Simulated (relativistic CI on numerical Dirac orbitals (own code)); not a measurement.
**Mc⁵⁰⁺: computed level list**

These numbers are calculated, not measured: Dirac-Coulomb-Breit CI, separate exchange-only KLI orbitals for each configuration, model QED (radiative potential, 1s self-energy scaled to tabulated hydrogen-like ionisation energies up to Z = 110 and extrapolated), unscaled Slater integrals (own radial code, finite nucleus).

CI space (outside the closed core [Kr] 4d10): 4f¹⁴5s²5p³, 4f¹⁴5s²5p²5d, 4f¹⁴5s5p⁴, 4f¹⁴5s²5p5d², 4f¹⁴5p⁵, 4f¹⁴5s²5p²5f, 4f¹⁴5s5p³5d, 4f¹⁴5s²5p²5g, 4f¹⁴5s²5p5f², 4f¹⁴5s5p³5f, 4f¹⁴5p³5d², 4f¹²5s²5p⁵, 4f¹⁴5s²5p5d5f, 4f¹⁴5s5p³5g, 4f¹⁴5s²5p²6s, 4f¹⁴5s²5p5g². Levels of other configurations are missing.

The lowest level is 4f¹⁴5s²5p³ ²P°3/2, with 49 % of that term; Hund's rules for 4f¹⁴5s²5p³ give ⁴S° with J = 3/2, of which the calculation keeps J, while another term leads.

```
No.      Configuration  Term    J   E (eV)    %     jj configuration (%)
  1         4f¹⁴5s²5p³   ²P°  3/2    0.000   49              5p3/2 (100)
  2          5p²(1S)5d    ²D  3/2  180.443   43      5p1/2^2 5d3/2 (100)
  3          5p²(1S)5d    ²D  5/2  240.180   36      5p1/2^2 5d5/2 (100)
  4         4f¹⁴5s²5p³   ⁴S°  3/2  316.799   55      5p1/2 5p3/2^2 (100)
  5         4f¹⁴5s²5p³   ²D°  5/2  321.322  100      5p1/2 5p3/2^2 (100)
  6         4f¹⁴5s²5p³   ²P°  1/2  328.066  100      5p1/2 5p3/2^2 (100)
  7          5s5p⁴(3P)    ⁴P  5/2  438.120   67          5s 5p3/2^2 (98)
  8          5s5p⁴(1S)    ²S  1/2  453.321   63          5s 5p3/2^2 (96)
  9          5s5p⁴(3P)    ²P  3/2  454.344   49          5s 5p3/2^2 (94)
 10          5p²(1S)5f   ²F°  5/2  458.934   42       5p1/2^2 5f5/2 (99)
 11          5p²(1S)5f   ²F°  7/2  476.337   37       5p1/2^2 5f7/2 (99)
 12          5p²(3P)5d    ⁴F  5/2  496.598   47   5p1/2 5p3/2 5d3/2 (99)
 13          5p²(3P)5d    ⁴D  1/2  497.407   81   5p1/2 5p3/2 5d3/2 (99)
 14          5p²(3P)5d    ⁴F  3/2  497.575   41   5p1/2 5p3/2 5d3/2 (99)
 15          5p²(1D)5d    ²G  7/2  501.542   55   5p1/2 5p3/2 5d3/2 (99)
 16          5p²(3P)5d    ²D  5/2  514.349   38   5p1/2 5p3/2 5d3/2 (98)
 17          5p²(1D)5d    ²D  3/2  515.378   39   5p1/2 5p3/2 5d3/2 (95)
 18          5p²(1D)5d    ²P  1/2  516.590   40   5p1/2 5p3/2 5d3/2 (97)
 19          5p²(3P)5d    ⁴D  7/2  548.268   49  5p1/2 5p3/2 5d5/2 (100)
 20          5p²(1D)5d    ²G  9/2  553.306   65  5p1/2 5p3/2 5d5/2 (100)
 21          5p²(3P)5d    ²P  3/2  555.859   47   5p1/2 5p3/2 5d5/2 (99)
 22          5p²(3P)5d    ²F  5/2  557.275   38   5p1/2 5p3/2 5d5/2 (99)
 23          5p²(3P)5d    ⁴P  5/2  567.345   40   5p1/2 5p3/2 5d5/2 (97)
 24          5p²(1D)5d    ²F  7/2  568.253   67   5p1/2 5p3/2 5d5/2 (99)
 25          5p²(3P)5d    ²D  3/2  570.038   61   5p1/2 5p3/2 5d5/2 (99)
 26          5p²(3P)5d    ²P  1/2  571.609   55   5p1/2 5p3/2 5d5/2 (98)
 27          5p²(3P)6s    ⁴P  1/2  592.182   45          5p1/2^2 6s (99)
 28  5s5p³(2P°)<3P°>5d   ⁴D°  5/2  615.537   29      5s 5p3/2 5d3/2 (98)
 29  5s5p³(2P°)<3P°>5d   ⁴P°  1/2  616.333   48      5s 5p3/2 5d3/2 (98)
 30  5s5p³(2P°)<3P°>5d   ⁴D°  3/2  616.340   29      5s 5p3/2 5d3/2 (98)
 31  5s5p³(2P°)<3P°>5d   ²F°  7/2  620.638   25      5s 5p3/2 5d3/2 (97)
 32  5s5p³(2P°)<1P°>5d   ²D°  3/2  629.535   34      5s 5p3/2 5d3/2 (94)
 33  5s5p³(2P°)<1P°>5d   ²F°  5/2  633.847   36      5s 5p3/2 5d3/2 (98)
 34  5s5p³(4S°)<3S°>5d   ⁴D°  1/2  634.419   46      5s 5p3/2 5d3/2 (97)
 35         4f¹⁴5s²5p³   ²P°  3/2  645.553   50             5p3/2^3 (99)
 36  5s5p³(2P°)<3P°>5d   ⁴F°  9/2  666.333   51      5s 5p3/2 5d5/2 (99)
 37  5s5p³(4S°)<5S°>5d   ⁴D°  5/2  675.871   29      5s 5p3/2 5d5/2 (98)
 38          5p5d²(3F)   ⁴G°  5/2  679.788   50       5p1/2 5d3/2^2 (98)
 39  5s5p³(2P°)<3P°>5d   ²F°  7/2  680.248   35      5s 5p3/2 5d5/2 (96)
 40  5s5p³(2P°)<3P°>5d   ²D°  3/2  681.205   37      5s 5p3/2 5d5/2 (95)
 41  5s5p³(2P°)<3P°>5d   ⁴D°  7/2  686.740   39      5s 5p3/2 5d5/2 (96)
 42          5p²(1S)5g    ²G  7/2  690.676   41      5p1/2^2 5g7/2 (100)
 43  5s5p³(2P°)<3P°>5d   ²P°  1/2  691.690   49      5s 5p3/2 5d5/2 (98)
 44          5p²(1S)5g    ²G  9/2  694.661   38      5p1/2^2 5g9/2 (100)
 45  5s5p³(2P°)<1P°>5d   ²P°  3/2  694.755   32      5s 5p3/2 5d5/2 (96)
```

Energies count from the lowest computed level; ° marks odd parity. Percentages are summed over parent terms; the parents shown are those of the largest component, closed shells are left out there, and <> holds an intermediate term. Filled j subshells are mostly left out of the jj labels.

The mean weight of the leading LS term, summed over parents, in these 45 levels is 48 %, and that of the leading jj configuration (from the same eigenvectors) 98 %, so jj coupling describes them better and the LS labels are nominal.

At this charge energies of transitions that change n are usually good to better than 1 %, and those within a shell (Δn = 0) to a few per cent.

LS names give the leading component of a level, which can be under half, so a name can repeat, a term be missing and a line seem to break the LS rules.

Time and hardware: the calculation behind this needed 1.5 s of wall time on one thread (processor not recorded).
